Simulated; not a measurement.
Species: U2+. Configuration: [Rn] 5f4.

Method: Dirac Kohn-Sham, PBE, spin-unpolarised, spherical densities, point nucleus; open shells are shared between the two j in proportion to 2j + 1; computed with a radial shooting solver on a logarithmic mesh with Libxc functionals.

Energy parts (eV):
| part | energy |
|---|---|
| total | -764156.22 |
| kinetic | 937879.69 |
| electron-nucleus | -1973189.07 |
| Hartree | 284176.41 |
| exchange-correlation | -13023.25 |

Orbitals (lengths in bohr, moments of r in powers of bohr; <r^-3> diverges for s and p1/2; r(max) is where P^2 peaks):
orbital     occ.  eigenvalue (eV)   <1/r>  <r^-3>      <r>    r(max)
1s1/2          2        -115844.5   123.1       -  0.01364  0.008110
2s1/2          2        -21640.99   31.09       -  0.05649   0.04851
2p1/2          2        -20861.89   30.97       -  0.04576   0.03464
2p3/2          4        -17031.98   22.79   35330  0.05599   0.04358
3s1/2          2        -5468.672   11.30       -   0.1471    0.1369
3p1/2          2        -5115.917   11.19       -   0.1382    0.1268
3p3/2          4        -4233.408   9.030    8763   0.1566    0.1446
3d3/2          4        -3677.424   8.933    1559   0.1351    0.1112
3d5/2          6        -3498.493   8.498    1200   0.1405    0.1159
4s1/2          2        -1399.715   4.841       -   0.3199    0.3049
4p1/2          2        -1241.027   4.725       -   0.3183    0.3009
4p3/2          4        -1010.986   3.983    2310   0.3548    0.3354
4d3/2          4        -759.0280   3.802   385.4   0.3517    0.3232
4d5/2          6        -716.7497   3.649   288.7   0.3626    0.3331
4f5/2          6        -385.6935   3.382   71.14   0.3521    0.2835
4f7/2          8        -374.6823   3.324   66.58   0.3575    0.2878
5s1/2          2        -317.4419   2.144       -   0.6679    0.6342
5p1/2          2        -256.0073   2.030       -   0.6954    0.6529
5p3/2          4        -201.7377   1.755   542.5   0.7749    0.7249
5d3/2          4        -112.1911   1.530   74.34   0.8705    0.7846
5d5/2          6        -104.1851   1.472   54.85   0.8992    0.8084
5f5/2    1.71429         -13.6878  0.8930   5.335    1.522     1.068
5f7/2    2.28571         -12.9157  0.8652   4.800    1.575     1.091
6s1/2          2         -57.8464  0.8938       -    1.488     1.359
6p1/2          2         -40.4640  0.7868       -    1.670     1.490
6p3/2          4         -31.9256  0.6736   81.64    1.908     1.689

The highest occupied level is 5f7/2 at -12.916 eV. Summed over all electrons, <r^2> = 58.51 bohr^2, which gives a Langevin (diamagnetic) susceptibility term of -46.3 x 10^-6 cm^3/mol. The density falls to 0.001 e/bohr^3 at r = 3.86 bohr.

Run time: the run behind this needed 0.3 s of wall time on one thread (processor not recorded).
